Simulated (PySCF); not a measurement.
Several orderings of computed values.

Each SMILES stands for a single optimised conformer of the isolated species, non-relativistic unless stated; the electronic structure was computed with PySCF and density fitting.

The conformers computed, where there is a choice (atom-mapped SMILES and torsion angles):
- `[CH3:1][PH:2][c:3]1[cH:4][cH:5][s:6][cH:7]1`: C1–P2–C3–C4 75°
- `[CH3:1][CH2:2][P:3]1(=[NH:4])[CH2:5][CH2:6]1`: C1–C2–P3–N4 -50°
- `[H]/[N:7]=[CH:6]\[CH2:5][C:3]([CH:2]=[CH2:1])=[O:4]`: C1–C2–C3–O4 2°, C2–C3–C5–C6 -84°, C3–C5–C6–N7 113°
- `[O:1]=[CH:2][NH:3][C@H:4]1[CH:5]=[CH:6][CH2:7]1`: O1–C2–N3–C4 1°, C2–N3–C4–C5 135°
- `[CH3:1][S:2][c:3]1[cH:4][n:5][n:6][n:7]1[CH3:8]`: C1–S2–C3–C4 0°
- `[CH3:1][CH2:2][c:3]1[n:4][cH:5][cH:6][o:7]1`: C1–C2–C3–N4 -93°
- `[CH2:1]=[N:2]/[CH:3]=[N:4]/[CH3:5]`: C1–N2–C3–N4 55°
- `[CH:1]#[C:2][C:3](=[O:4])[N:5]([CH3:6])[CH3:7]`: C2–C3–N5–C6 0°
- `[H]/[N:5]=[C:4](\[CH2:3][C:2]#[N:1])[CH2:6][C:7]#[C:8][SiH3:9]`: C2–C3–C4–N5 -112°, C3–C4–C6–C7 61°

Question: Rank by dipole moment, lowest first (CAM-B3LYP/def2-SVPD at GFN2-xTB geometries).
A. `[H]/N=C\CC(=O)C=C`
B. `n1([SiH3])c(ncc1C)C#C`
C. `CSc1cnnn1C`
D. `CPc1ccsc1`
E. `CCP1(=N)CC1`
F. `N=C1CCC1`
G. `O=CN[C@H]1C=CC1`

Answer: D (1.07 D), F (2.38 D), A (2.96 D), E (3.58 D), B (3.88 D), G (4.05 D), C (4.51 D).

Question: Rank by static isotropic polarisability, lowest first (CAM-B3LYP/def2-SVPD at GFN2-xTB geometries).
A. `O=CN[C@H]1C=CC1`
B. `Cc1cpc(C)s1`
C. `C=N/C=N/C`
D. `CCP1(=N)CC1`
E. `C#Cc1ncc(C)n1[SiH3]`
F. `CSc1cnnn1C`
G. `CCC1=NC=CO1`

Answer: C (55.7 au), G (66.1 au), A (68.0 au), D (79.4 au), F (87.3 au), B (100.8 au), E (108.4 au).

Question: By how much do the two ends of that ranking differ?

Answer: By 52.7 au, between `C#Cc1ncc(C)n1[SiH3]` and `C=N/C=N/C`.

Question: Rank by lowest singlet excitation, highest first (TDDFT CAM-B3LYP/def2-SVPD at GFN2-xTB geometries).
A. `C=N/C=N/C`
B. `C#CC(=O)N(C)C`
C. `C#Cc1ncc(C)n1[SiH3]`
D. `[H]/N=C\CC(=O)C=C`
E. `CCc1ncco1`

Answer: E (6.33 eV), C (5.14 eV), B (4.97 eV), A (4.49 eV), D (3.75 eV).

Question: Give the two extremes of that set as wavelengths.

Answer: `[H]/N=C\CC(=O)C=C`: 330 nm; `CCc1ncco1`: 196 nm.

Question: Rank by smallest rotational constant, lowest first (GFN2-xTB).
A. `CSc1cnnn1C`
B. `[H]/N=C(\CC#N)CC#C[SiH3]`
C. `C1[C@H](C=C1)NC=O`
D. `CCc1ncco1`
E. `[H]/N=C\CC(=O)C=C`
F. `C=N/C=N/C`
G. `N=C1CCC1`
H. `C#Cc1ncc(C)n1[SiH3]`

Answer: B (0.533 GHz), H (0.820 GHz), A (1.008 GHz), E (1.401 GHz), C (1.507 GHz), D (1.765 GHz), F (2.563 GHz), G (3.564 GHz).

Question: By how much do the two ends of that ranking differ?

Answer: By 3.031 GHz, between `N=C1CCC1` and `[H]/N=C(\CC#N)CC#C[SiH3]`.

Question: Rank by HOMO–LUMO gap, highest first (CAM-B3LYP/def2-SVPD at GFN2-xTB geometries).
A. `CN(C)C(C#C)=O`
B. `C=N/C=N/C`
C. `Cc1cpc(C)s1`
D. `O=CN[C@H]1C=CC1`

Answer: D (9.61 eV), A (8.83 eV), B (8.58 eV), C (7.42 eV).

Question: Give the two extremes of that set in kcal/mol.

Answer: `Cc1cpc(C)s1`: 171 kcal/mol; `O=CN[C@H]1C=CC1`: 222 kcal/mol.

Question: Rank by electronic spatial extent ⟨r²⟩ about the centre of nuclear charge, lowest first (CAM-B3LYP/def2-SVPD at GFN2-xTB geometries).
A. `[H]/N=C\CC(=O)C=C`
B. `C#CC1=NC=C(C)N1[SiH3]`
C. `[H]/N=C(\CC#N)CC#C[SiH3]`
D. `N=C1CCC1`
E. `O=CN[C@H]1C=CC1`
F. `Cc1cpc(C)s1`

Answer: D (391 bohr²), E (819 bohr²), A (861 bohr²), F (1081 bohr²), B (1391 bohr²), C (2090 bohr²).

Question: By how much do the two ends of that ranking differ?

Answer: By 1699 bohr², between `[H]/N=C(\CC#N)CC#C[SiH3]` and `N=C1CCC1`.

Timing: 12 timed runs behind this (TDDFT CAM-B3LYP/def2-SVPD; inputs of 11 to 17 atoms) took 12 s to 2 min of wall time each (median 36 s), on one thread of various Arm Neoverse and Intel Xeon processors (where recorded). Some hosts were shared with other jobs, which can slow a run.
